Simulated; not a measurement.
C3H6N, SMILES `C=C[N+]C` (lower singlet) (charge 1, multiplicity 1). This singlet lies 0.46 eV below the relaxed triplet at the level frozen-core SC-NEVPT2@CASSCF(2e,2o)/cc-pVTZ.

Z-matrix (Å, degrees):
```
N
C 1 1.3165
C 2 1.3861 1 114.72
H 3 1.0851 2 118.94 1 -0.01
H 3 1.0854 4 119.15 2 -180.00
H 2 1.0894 1 123.20 3 179.99
C 1 1.4008 2 119.94 6 0.00
H 7 1.0905 1 116.90 2 -0.02
H 7 1.1051 8 112.42 1 123.71
H 7 1.1052 8 112.42 9 112.58
```
Charge +1, spin multiplicity 1.

The restricted HF start is unstable towards unrestricted orbitals.

### Question
Give the natural occupations of the active orbitals, the CASSCF energy and the corrected energy for frozen-core SC-NEVPT2@CASSCF(6e,6o)/cc-pVTZ // B3LYP-D3(BJ)/def2-TZVP.

### Answer

The natural occupations is 1.98, 1.98, 1.93, 0.07, 0.02, 0.01, the CASSCF energy is -171.3408 Ha and the corrected energy comes out as -171.8999 Ha.
